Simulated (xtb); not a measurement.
C$_{2}$H$_{4}$O$_{2}$, triplet, at a GFN2-xTB geometry (a higher spin typed on purpose: for a closed-shell molecule this is an excited state). Base run: xtb with GFN0-xTB.

Here is a job for xtb.
```
$ xtb mol.xyz --gfn 0 --uhf 2 --json

# file mol.xyz
8

C     -1.29370611    -0.45495980     0.07134256
C      0.08819231     0.33727888     0.11862454
O      0.99930282    -0.36540853     0.85431055
O      0.29821376     0.79544544    -1.06284776
H     -2.03228451     0.19607021    -0.38031375
H     -1.19809768    -1.37897758    -0.49959502
H     -1.51107589    -0.65825986     1.11601260
H      1.59440817    -0.89304257     0.29239111
```

Variants of this job, named by their change:

```
change        ΔE vs base (mEh)
------------  ----------------
base                     0.000
acc = 0.0001             0.000
acc = 1000               0.000
acc = 30                 0.000
```
